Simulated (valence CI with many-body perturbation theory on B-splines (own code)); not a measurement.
The numbers below are computed, except where a source is named.
## Fm68+: magnetic and hyperfine properties of the levels

Method: relativistic CI+MBPT: four valence electrons over a frozen Dirac-Fock core [Ar] 3d10, a basis of 11 s, 11 p, 10 d, 8 f, 5 g, 2 h functions for each j, with the one-electron correlation potential Σ1 (screened to all orders), the two-electron term Σ2, the three-electron term Σ3, Breit, model QED; selected single and double excitations, second order for the rest, scaled by the run's own slope (own B-spline code, finite nucleus).

No measured spectrum was set against this ion. As an estimate, large intervals hold to a few tenths of a per cent, small ones and those within an open d or f shell to about a per cent. Among the levels kept, up to 610 cm⁻¹ of a level comes from second order outside the variational space, and about a tenth of that is noise between levels of different J, which matters for small intervals.

A/g_I is the dipole constant over the nuclear g factor μ/I (μ in nuclear magnetons, uniformly magnetised nucleus), B/Q the quadrupole constant per barn. Both hold the static response of the core; the bare values leave it out. Large factors of s and p1/2 electrons are usually good to 5 to 10 %; those of open d and f shells near neutrality can be off by tens of per cent, and small factors of p3/2, d and f electrons come from cancelling terms and can be off by a factor of two or in sign, in half-filled shells by more. B is blank for J = 1/2, where it vanishes, and for nearly pure S terms. Energies count from the lowest level. Levels with J = 0 are left out.

Levels are named by their leading jj configuration (3d3/2^4 stands for four electrons in 3d with j = 3/2), which in mixed levels can hold well under half, so a name can repeat and another be missing. Letters in brackets count levels of one name in rising energy.

| Level | E (eV) | g | A/g_I (MHz) | A/g_I bare | B/Q (MHz/b) | B/Q bare |
| --- | --- | --- | --- | --- | --- | --- |
| (4s^2 4p1/2 4p3/2) J=1 | 488.0 | 1.491 | -628000 | -616000 | 218000 | 213000 |
| (4s^2 4p1/2 4p3/2) J=2 | 494.3 | 1.159 | 1020000 | 989000 | 416000 | 406000 |
| (4s 4p1/2^2 4p3/2) J=2 | 660.5 | 1.508 | 2440000 | 2370000 | 420000 | 410000 |
| (4s 4p1/2^2 4p3/2) J=1 | 682.1 | 1.113 | -2000000 | -1950000 | 238000 | 232000 |
| (4s^2 4p1/2 4d3/2) J=2 | 736.0 | 0.753 | 948000 | 928000 | 90600 | 89700 |
| (4s^2 4p1/2 4d3/2) J=1 | 766.0 | 0.842 | -814000 | -791000 | 45400 | 45000 |
| (4s^2 4p1/2 4d5/2) J=2 | 848.4 | 1.282 | -507000 | -493000 | 60500 | 59600 |
| (4s^2 4p1/2 4d5/2) J=3 | 850.3 | 1.103 | 612000 | 598000 | 65900 | 64900 |
| (4s 4p1/2^2 4d3/2) J=1 | 910.4 | 0.465 | -2180000 | -2130000 | 40300 | 39900 |
| (4s 4p1/2^2 4d3/2) J=2 | 916.7 | 1.112 | 2360000 | 2300000 | 78100 | 77500 |
| (4s^2 4p3/2^2) J=2 | 987.3 | 1.318 | 195000 | 188000 | 19200 | 18800 |
| (4s 4p1/2^2 4d5/2) J=3 | 1018.7 | 1.333 | 1550000 | 1510000 | 66500 | 65500 |
| (4s 4p1/2^2 4d5/2) J=2 | 1031.2 | 1.037 | -1470000 | -1430000 | 53000 | 52300 |
| (4s^2 4p1/2 4f5/2) J=3 | 1112.7 | 0.815 | 594000 | 582000 | 24500 | 22000 |
| (4s^2 4p1/2 4f5/2) J=2 | 1122.8 | 0.877 | -557000 | -541000 | 12700 | 10800 |
| (4s 4p1/2 4p3/2^2) J=2 [a] | 1140.6 | 1.551 | 1470000 | 1430000 | 61500 | 60100 |
| (4s^2 4p1/2 4f7/2) J=3 | 1149.3 | 1.194 | -397000 | -385000 | 14900 | 11400 |
| (4s^2 4p1/2 4f7/2) J=4 | 1149.8 | 1.075 | 445000 | 436000 | 13000 | 9140 |
| (4s 4p1/2 4p3/2^2) J=3 | 1154.9 | 1.319 | 2220000 | 2160000 | 7360 | 7310 |
| (4s 4p1/2 4p3/2^2) J=1 [a] | 1175.9 | 1.301 | 2340000 | 2280000 | -300000 | -293000 |
| (4s 4p1/2 4p3/2^2) J=2 [b] | 1177.2 | 1.084 | 4300 | 2620 | -31300 | -30700 |
| (4s 4p1/2 4p3/2^2) J=1 [b] | 1179.8 | 1.334 | 1060000 | 1040000 | 242000 | 237000 |
| (4s^2 4p3/2 4d3/2) J=2 | 1249.3 | 1.050 | 90500 | 88500 | -12400 | -12100 |
| (4s^2 4p3/2 4d3/2) J=3 | 1251.3 | 1.073 | 166000 | 162000 | 497000 | 486000 |
| (4s^2 4p3/2 4d3/2) J=1 | 1252.4 | 1.090 | 182000 | 178000 | -205000 | -201000 |
| (4s 4p1/2^2 4f5/2) J=2 | 1288.3 | 0.644 | -1510000 | -1470000 | 6250 | 4510 |
| (4s 4p1/2^2 4f5/2) J=3 | 1290.6 | 1.055 | 1520000 | 1490000 | 10500 | 8350 |
| (4s 4p1/2^2 4f7/2) J=4 | 1321.4 | 1.249 | 1160000 | 1140000 | 2940 | -721 |
| (4s 4p1/2^2 4f7/2) J=3 | 1327.2 | 1.011 | -1110000 | -1080000 | 2120 | -1100 |
| (4s^2 4p3/2 4d5/2) J=4 | 1330.2 | 1.240 | 97100 | 94800 | 521000 | 509000 |
| (4s^2 4p3/2 4d5/2) J=2 | 1339.1 | 1.220 | 62100 | 61900 | -285000 | -278000 |
| (4p1/2^2 4p3/2^2) J=2 | 1348.2 | 1.304 | 262000 | 254000 | 23900 | 23400 |
| (4s^2 4p3/2 4d5/2) J=3 | 1356.2 | 1.211 | 105000 | 103000 | -31400 | -30100 |
| (4s^2 4p3/2 4d5/2) J=1 | 1361.7 | 1.071 | -44200 | -38500 | 68000 | 66600 |
| (4s 4p1/2 4p3/2 4d3/2) J=1 [a] | 1384.1 | 1.112 | 842000 | 821000 | -201000 | -196000 |

The calculation behind this took 2.6 min (wall time) on one thread of Arm Neoverse V1. The host was shared with other jobs, which can slow a run.
